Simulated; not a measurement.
Results of a calculation; reference values are marked as such.
Species: the molybdenum ion Mo12+. Configuration: [Ar] 3d10 4s1 4d1 (not the ground configuration).

Level of theory: Dirac Kohn-Sham, BLYP, spin-unpolarised, spherical densities, point nucleus; open shells fill j = l - 1/2 first (a radial shooting solver on a logarithmic mesh with Libxc functionals).

Energy parts (eV):
| part | energy |
|---|---|
| total | -108850.683 |
| kinetic | 112914.103 |
| electron-nucleus | -255409.601 |
| Hartree | 36812.288 |
| exchange-correlation | -3167.473 |

Orbitals (lengths in bohr, moments of r in powers of bohr; r(max) is where P^2 peaks; r(90%) holds 90 % of the orbital's charge):
orbital,occ.,eigenvalue (eV),r(max),<1/r>,<r^2>,r(90%),small-component weight
1s1/2,2,-20073.05,0.02287,43.56,0.001668,0.0630,2.35e-02
2s1/2,2,-3047.245,0.1296,9.920,0.02775,0.237,4.82e-03
2p1/2,2,-2824.619,0.1008,9.898,0.02094,0.214,4.82e-03
2p3/2,4,-2717.768,0.1047,9.424,0.02230,0.220,4.67e-03
3s1/2,2,-716.1866,0.3825,3.416,0.2075,0.628,1.30e-03
3p1/2,2,-631.2475,0.3693,3.319,0.2045,0.633,1.25e-03
3p3/2,4,-613.3400,0.3785,3.206,0.2143,0.648,1.21e-03
3d3/2,4,-463.2506,0.3181,3.029,0.1964,0.645,1.10e-03
3d5/2,6,-459.8098,0.3208,3.000,0.1994,0.650,1.09e-03
4s1/2,1,-271.6403,0.9209,1.433,1.061,1.38,4.02e-04
4d3/2,1,-192.6690,1.040,1.193,1.414,1.63,3.07e-04
4d5/2,0,-191.9662,1.045,1.187,1.426,1.63,3.05e-04

The highest occupied level is 4d3/2 at -192.67 eV. Summed over all electrons, <r^2> = 6.329 bohr^2, which gives a Langevin (diamagnetic) susceptibility term of -5.01 x 10^-6 cm^3/mol.

Time and hardware: the calculation behind this took 0.09 s on one thread (processor not recorded).
